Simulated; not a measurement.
Strength of the Cu–N bond: Cu(NH2)(NH3) → CuNH2 + NH3

Species: Cu(NH2)(NH3), singlet; CuNH2 `[NH2][Cu]`, singlet; NH3 (ammonia) `N`, singlet. 

Shapes, held fixed at every level: PBE0-D4/def2-TZVP. Flexible molecules stand in one conformer, not always the lowest. Programs: an electronic-structure code. The zero-point and thermal change to 298 K, harmonic and unscaled (PBE0-D4/def2-TZVP), is -9.0 kJ/mol.

Q: Estimate ΔH(298 K) of this reaction.

A: wB97M-V/def2-TZVPP gives ΔH(298 K) = +146.6 kJ/mol; the levels span +92.5 to +195.9. A fragment pairs its electrons up again, so this isn't a typical strength of such a bond. The median of the levels is +150.2. No measured value is set beside it here. Core time is wall time times threads, on shared x86 and Arm servers, and rough.

```json
{"level": "HF/def2-TZVPP", "kind": "Hartree–Fock", "ΔH(298 K) (kJ/mol)": "+92.5", "core time (sum over the molecules)": "–"}
{"level": "SPW92/def2-TZVPP", "kind": "LDA", "ΔH(298 K) (kJ/mol)": "+195.9", "core time (sum over the molecules)": "6.9 s"}
{"level": "PBE-D4/def2-TZVPP", "kind": "GGA", "ΔH(298 K) (kJ/mol)": "+151.3", "core time (sum over the molecules)": "11 s"}
{"level": "r2SCAN-D4/def2-TZVPP", "kind": "meta-GGA", "ΔH(298 K) (kJ/mol)": "+160.5", "core time (sum over the molecules)": "20 s"}
{"level": "BHLYP-D4/def2-TZVPP", "kind": "global hybrid", "ΔH(298 K) (kJ/mol)": "+138.3", "core time (sum over the molecules)": "14 s"}
{"level": "wB97X-V/def2-TZVPP", "kind": "range-separated hybrid", "ΔH(298 K) (kJ/mol)": "+150.2", "core time (sum over the molecules)": "34 s"}
{"level": "wB97M-V/def2-TZVPP", "kind": "range-separated hybrid", "ΔH(298 K) (kJ/mol)": "+146.6", "core time (sum over the molecules)": "51 s"}
```

Timing: 24 timed runs behind this (inputs of 4 to 8 atoms) took 0.31 to 63 s of wall time each (median 1.9 s), on 2 to 4 threads of AMD EPYC 7R13 (where recorded). Of these: PBE-D4/def2-TZVPP single point (3 runs), 1.1 to 1.7 s each; r2SCAN-D4/def2-TZVPP single point (3 runs), 1.4 to 3.1 s each; wB97X-V/def2-TZVPP single point (3 runs), 1.9 to 5.5 s each; PBE0-D4/def2-TZVP vibrational analysis (3 runs), 7.5 to 63 s each. This isn't a like-for-like benchmark. Some hosts were shared, so the times are rough. The program was a development build.
